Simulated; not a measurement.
Input (RPA@PBE/def2-TZVPP):

Input:
```yaml
crystal:
  periodic: [false, false, false]
  atoms:
    - {symbol: Ba, position_ang: [-0.01060137, 0.50276458, 0.12137069]}
    - {symbol: Cl, position_ang: [1.80171731, -0.38564381, -1.87680956]}
    - {symbol: Cl, position_ang: [-1.76679514, -1.27052188, 1.47700023]}
basis:
  gaussian:
    orbitals: def2-TZVPP
hamiltonian:
  xc: pbe
total_charge: -1
magnetization: {spin_polarized: true, initial_magnetization: 1}
correlation: {method: rpa, electrons: outside_noble_gas}
```

Output:

```
Functional definition: PBE
integrals: 0.11 GiB planned
735 factors; integrals over basis functions are off by at most 9.9e-4 eV
mean field: 0.36 GiB planned
mean field evaluation 1: about -25735.6037 eV, gradient 8.1e0 eV
mean field evaluation 2: about -25735.6002 eV, gradient 8.1e0 eV
mean field evaluation 4: about -25735.8718 eV, gradient 1.2e0 eV
mean field evaluation 8: about -25735.8795 eV, gradient 2.0e-2 eV
mean field evaluation 16: about -25735.8795 eV, gradient 5.9e-6 eV
mean field evaluation 32: about -25735.0415 eV, gradient 9.5e-6 eV
mean field evaluation 64: about -25733.9658 eV, gradient 7.8e0 eV
mean field -25735.87948194 eV, -945.7761265556 hartree, gradient 2.9e-6 eV, S^2 0.750135; 6 other end points of the search recorded, 0 dependent functions left out
14 core orbitals not correlated
reference -25696.57018404 eV, -944.3315365025 hartree; 9, 8 occupied and 101, 102 virtual orbitals, 735 factors
Total energy: -25714.91056900 eV, -945.0055332182 hartree
```
